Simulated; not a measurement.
Reaction (formal exchange of groups at a C–Sb bond): `C[CH](S)[SbH2]` + `[F][ZnH]` → `C[CH](S)[Zn][F]` + `[SbH3]`

Isolated molecules relaxed with PBE0-D4/def2-TZVP; ΔE leaves out vibrations. CBS: MP2 limit from def2 TZ/QZ plus the TZ coupled-cluster correction, frozen cores. DFT in def2-TZVPP. def2 core potentials past Kr. For Sb outer-core shells are correlated without core-valence functions, which leaves a few kJ/mol of doubt a bond. Scalar relativity is left out up to krypton. One conformer a species, not always the lowest.

`C[CH](S)[SbH2]`:

Z-matrix (Å, degrees):
```
C
C 1 1.516
H 1 1.093 2 111.2
H 1 1.095 2 111.0 3 -120.3
H 1 1.092 2 110.4 3 119.7
S 2 1.817 1 108.0 3 60.9
Sb 2 2.182 1 113.9 3 -60.4
H 2 1.092 1 110.0 3 179.3
H 6 1.343 2 97.8 1 178.5
H 7 1.708 2 92.5 1 42.0
H 7 1.717 2 94.5 1 -49.7
```

`[F][ZnH]`:

Z-matrix (Å, degrees):
```
Zn
F 1 1.750
H 1 1.507 2 180.0
```

`C[CH](S)[Zn][F]`:

```xyz
10

C    -1.166   -0.164   -0.658
C     0.190   -0.362    0.005
S    -0.119   -0.615    1.792
Zn    1.387    1.146   -0.171
F     2.477    2.517   -0.253
H    -1.683    0.723   -0.283
H    -1.056   -0.054   -1.739
H    -1.818   -1.025   -0.474
H     0.650   -1.270   -0.386
H     1.139   -0.896    2.167
```

`[SbH3]`:

Z-matrix (Å, degrees):
```
Sb
H 1 1.707
H 1 1.707 2 91.4
H 1 1.707 2 91.4 3 91.4
```

```csv
species,B2PLYP energy (Eh)
`C[CH](S)[SbH2]`,-718.47158
`[F][ZnH]`,-1879.57443
`C[CH](S)[Zn][F]`,-2356.23209
`[SbH3]`,-241.81381
```

(1) Work out ΔE.

Largest T1 diagnostic among the species: 0.018.

Answers

(1) ΔE = (-2356.23209) + (-241.81381) − (-718.47158) − (-1879.57443) = 0.00011 Eh = +0.1 kcal/mol. CCSD(T)/CBS gives +1.8 kcal/mol.

The D4 term adds +2.2 kcal/mol with B3LYP and +1.2 kcal/mol with PBE0; it sums over pairs of atoms, weighted by their polarisabilities, and B3LYP, whose exchange is more repulsive, gets the larger term. In def2-TZVPP, CCSD(T) changes the Hartree–Fock value by +0.9 kcal/mol (the triples alone add +0.3 kcal/mol) and MP2 by +2.0 kcal/mol.

B3LYP here is the variant with VWN-RPA as its local correlation; programs differ in this.

Wall times of runs on species here (3 to 11 atoms): PBE0-D4/def2-TZVPP single point (4 runs), 0.35 to 12 s each on 2 to 4 threads; PBE0-D4/def2-TZVP vibrational analysis (2 runs), 3.5 to 9.5 s each on 2 threads; PBE0-D4/def2-TZVP relaxation (4 runs), 1.9 to 31 s each on 2 to 4 threads, plus one NVIDIA H100 GPU for one of the runs; CCSD(T)/def2-TZVPP single point (2 runs), 5.5 s to 3 min each on 2 to 4 threads. They ran on AMD EPYC 7R13 or Arm Neoverse V2 (where recorded). Some hosts and some GPUs were shared, and the program was a development build.
